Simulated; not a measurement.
Isolated molecules relaxed with PBE0-D4/def2-TZVP; ΔE leaves out vibrations. CCSD(T)/CBS is the MP2 limit (def2-TZVPP, def2-QZVPP) plus CCSD(T) − MP2 in def2-TZVPP, frozen cores. DFT in def2-TZVPP. Each species was taken in one conformer, which may not be the lowest. Close contacts that the SMILES don't draw, and that count in the energies: Cl···Al 2.53 Å in `[AlH2][SiH2][SiH2]Cl`.

Consider the redistribution: `[AlH2][SiH2][SiH2]Cl` + `N=C[SiH3]` → `[SiH3][SiH2]Cl` + `N=[C]([AlH2])[SiH3]`.

```json
{"species": "`[AlH2][SiH2][SiH2]Cl`", "LDA (SPW92) energy (Eh)": "-1280.38229"}
{"species": "`N=C[SiH3]`", "LDA (SPW92) energy (Eh)": "-383.35496"}
{"species": "`[SiH3][SiH2]Cl`", "LDA (SPW92) energy (Eh)": "-1038.40064"}
{"species": "`N=[C]([AlH2])[SiH3]`", "LDA (SPW92) energy (Eh)": "-625.31170"}
```

**Question.** Work out ΔE.

**Answer.** ΔE = (-1038.40064) + (-625.31170) − (-1280.38229) − (-383.35496) = 0.02491 Eh = +0.68 eV. CCSD(T)/CBS gives +0.46 eV.

Largest T1 diagnostic among the species: 0.013.

At CCSD(T), def2-SVP lies +0.07 eV from the extrapolated value and def2-TZVPP +0.00 eV. In def2-TZVPP, CCSD(T) changes the Hartree–Fock value by +0.22 eV (the triples alone add +0.03 eV) and MP2 changes it by +0.18 eV. The D4 term adds +0.05 eV with B3LYP and +0.02 eV with PBE0; it sums over pairs of atoms, weighted by their polarisabilities, and B3LYP, whose exchange is more repulsive, gets the larger term.

B3LYP here is the variant with VWN-RPA as its local correlation; programs differ in this.

Wall-clock times of runs on species here (8 to 10 atoms): CCSD(T)/def2-SVP single point (4 runs), 1 to 3.3 s each; MP2/def2-QZVPP single point (4 runs), 11 to 30 s each; PBE0-D4/def2-TZVP relaxation (4 runs), 17 to 48 s each; PBE0-D4/def2-TZVP vibrational analysis (4 runs), 52 s to 3.6 min each. They ran on 2 threads of Arm Neoverse V2 (where recorded). Some hosts were shared with other jobs. The program was a development build.
